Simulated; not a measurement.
Species: Mg2.75+. Configuration: [He] 2s2 2p(up 2.75, down 2.5) (fractional occupations, a model configuration). Calculated with a radial shooting solver on a logarithmic mesh with Libxc functionals: non-relativistic Kohn-Sham, PBE, spin-polarised, spherical densities, point nucleus.

Unscreened Slater integrals over Kohn-Sham orbitals (eV). They are taken over the spin-up orbitals.

integral    value
F0(2p,2p)  38.502
F2(2p,2p)  17.600
F0(2p,2s)  37.212
G1(2p,2s)  22.335
F0(2p,1s)  54.519
G1(2p,1s)  7.0324
F0(2s,2s)  36.410
F0(2s,1s)  51.538
G0(2s,1s)  4.0517
F0(1s,1s)  195.70

Derived for the open shells (J is the average intra-shell exchange parameter used in DFT+U). 2p: J = F2/5 = 3.520 eV.

Run time: the run behind this took 0.1 s of wall time on one thread (processor not recorded).
